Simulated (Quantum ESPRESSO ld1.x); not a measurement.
Task: Am23+, configuration [Xe] 4f14 5d4 (the NIST ground configuration). All-electron calculation, scalar-relativistic Kohn-Sham, LDA (Slater exchange, VWN5 correlation), spin-polarised, spherical densities, point nucleus; open shells are filled with parallel spins first. Program: ld1.x of Quantum ESPRESSO 7.5. Some entries of the table are withheld. Estimate them.

orbital  occ.  eigenvalue (eV)  <1/r> (bohr^-1)
1s up       1          -126128            130.6
1s down     1          -126128            130.6
2s up       1         -24328.3            30.77
2s down     1         -24327.2            30.77
2p up       3         -20062.3            25.16
2p down     3         -20061.3            25.16
3s up       1         -6613.34            11.30
3s down     1         -6612.68            11.30
3p up       3         -5439.02            9.741
3p down     3         -5438.33            9.741
3d up       5         -4476.01            9.006
3d down     5         -4475.07            9.005
4s up       1         -2110.85            4.961
4s down     1         -2109.70            4.960
4p up       3         -1726.22            4.325
4p down     3         -1725.05            4.326
4d up       5         -1359.28            3.916
4d down     5         -1357.92            3.917
4f up       7         -977.689            3.589
4f down     7         -976.277            3.592
5s up       1         -863.475            2.354
5s down     1         -858.421            2.362
5p up       3              (1)            2.073
5p down     3              (2)            2.078
5d up       4         -597.531              (3)
5d down     0         -591.661              (4)
6s up       0         -464.022            1.327
6s down     0         -460.000            1.318
6p up       0         -408.573            1.199
6p down     0         -405.224            1.190

Result: 
(1) 5p up eigenvalue (eV): -732.938
(2) 5p down eigenvalue (eV): -727.281
(3) 5d up <1/r> (bohr^-1): 1.837
(4) 5d down <1/r> (bohr^-1): 1.838

Time and hardware: the calculation behind this took 1 s of wall time on one thread (processor not recorded).
